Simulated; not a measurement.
Species: the plutonium ion Pu+. Configuration: [Rn] 5f6 7s1 (the NIST ground configuration).

All-electron calculation, Dirac Kohn-Sham, PBE, spin-unpolarised, spherical densities, point nucleus; open shells fill j = l - 1/2 first. Program: a radial shooting solver on a logarithmic mesh with Libxc functionals.

Energy parts (eV):
part                       energy
total                  -807958.06
kinetic                1004114.88
electron-nucleus      -2098512.90
Hartree                 300002.21
exchange-correlation    -13562.25

Orbitals (lengths in bohr, moments of r in powers of bohr; <r^-3> diverges for s and p1/2; r(max) is where P^2 peaks; r(90%) holds 90 % of the orbital's charge):
| orbital | occ. | eigenvalue (eV) | r(max) | <r^4> | r(90%) | <r^-3> |
|---|---|---|---|---|---|---|
| 1s1/2 | 2 | -122108.2 | 0.007793 | 1.739e-07 | 0.0245 | - |
| 2s1/2 | 2 | -22993.35 | 0.04692 | 0.00002336 | 0.0866 | - |
| 2p1/2 | 2 | -22179.12 | 0.03330 | 0.00001330 | 0.0749 | - |
| 2p3/2 | 4 | -17914.03 | 0.04251 | 0.00002606 | 0.0889 | 38220 |
| 3s1/2 | 2 | -5846.454 | 0.1326 | 0.0008303 | 0.210 | - |
| 3p1/2 | 2 | -5477.911 | 0.1226 | 0.0007024 | 0.202 | - |
| 3p3/2 | 4 | -4489.490 | 0.1409 | 0.001146 | 0.229 | 9568 |
| 3d3/2 | 4 | -3914.043 | 0.1082 | 0.0007213 | 0.204 | 1707 |
| 3d5/2 | 6 | -3716.111 | 0.1130 | 0.0008287 | 0.211 | 1297 |
| 4s1/2 | 2 | -1510.904 | 0.2949 | 0.01667 | 0.442 | - |
| 4p1/2 | 2 | -1344.082 | 0.2907 | 0.01691 | 0.445 | - |
| 4p3/2 | 4 | -1083.592 | 0.3258 | 0.02631 | 0.497 | 2554 |
| 4d3/2 | 4 | -820.4387 | 0.3132 | 0.02726 | 0.503 | 429.4 |
| 4d5/2 | 6 | -772.9047 | 0.3232 | 0.03076 | 0.518 | 317.2 |
| 4f5/2 | 6 | -426.7122 | 0.2735 | 0.03160 | 0.523 | 79.36 |
| 4f7/2 | 8 | -414.0949 | 0.2779 | 0.03350 | 0.530 | 74.07 |
| 5s1/2 | 2 | -341.0409 | 0.6094 | 0.2938 | 0.903 | - |
| 5p1/2 | 2 | -275.3540 | 0.6259 | 0.3504 | 0.945 | - |
| 5p3/2 | 4 | -212.1908 | 0.6982 | 0.5517 | 1.06 | 616.4 |
| 5d3/2 | 4 | -116.5359 | 0.7506 | 0.9224 | 1.21 | 86.27 |
| 5d5/2 | 6 | -107.1670 | 0.7741 | 1.058 | 1.25 | 62.72 |
| 6s1/2 | 2 | -54.6349 | 1.297 | 7.387 | 2.02 | - |
| 6p1/2 | 2 | -35.8364 | 1.418 | 12.37 | 2.31 | - |
| 6p3/2 | 4 | -26.0228 | 1.623 | 22.91 | 2.69 | 90.17 |
| 7s1/2 | 1 | -8.8944 | 3.318 | 384.5 | 5.48 | - |
| 5f5/2 | 6 | -8.1982 | 0.9861 | 16.34 | 2.32 | 6.736 |
| 5f7/2 | 0 | -7.1958 | 1.007 | 20.90 | 2.45 | 6.010 |
| 6d3/2 | 0 | -7.0738 | 2.307 | 205.7 | 4.68 | 5.112 |
| 6d5/2 | 0 | -6.5432 | 2.438 | 257.3 | 4.96 | 3.455 |
| 7p1/2 | 0 | -5.7410 | 4.081 | 926.3 | 6.84 | - |
| 7p3/2 | 0 | -4.8433 | 4.702 | 1503 | 7.70 | 8.693 |

The highest occupied level is 5f5/2 at -8.198 eV. For comparison, the ionisation energy in NIST's Atomic Spectra Database is 11.5 eV (semi-empirical). In exact Kohn-Sham theory the highest level is minus the ionisation energy, but local and semilocal functionals leave it too shallow, through self-interaction and a potential that decays too fast; potentials with the right tail come closer.

Beside tabulated values, note that spin-unpolarised runs miss the spin-polarisation part of the exchange energy of open shells.

Timing: the run behind this took 0.31 s of wall time on one thread (processor not recorded).
